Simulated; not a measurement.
AlH2Br. The state is a singlet with charge 0. Geometry relaxed at B3LYP-D4/def2-TZVP.

```xyz
4

Al    0.027   -0.183    0.085
H     1.139   -1.110   -0.521
H    -0.892   -0.563    1.299
Br   -0.274    1.855   -0.864
```

Task: Estimate the harmonic wavenumbers at RKS B3LYP-D4/def2-TZVP (unscaled). Is this a minimum?

Result: 405, 493, 592, 782, 1964, 1983 cm⁻¹. Yes, no mode is imaginary beyond noise. Zero-point energy 37.2 kJ/mol. Hardware: 4 threads of Arm Neoverse V2 on a shared host. Wall time 4.3 s.
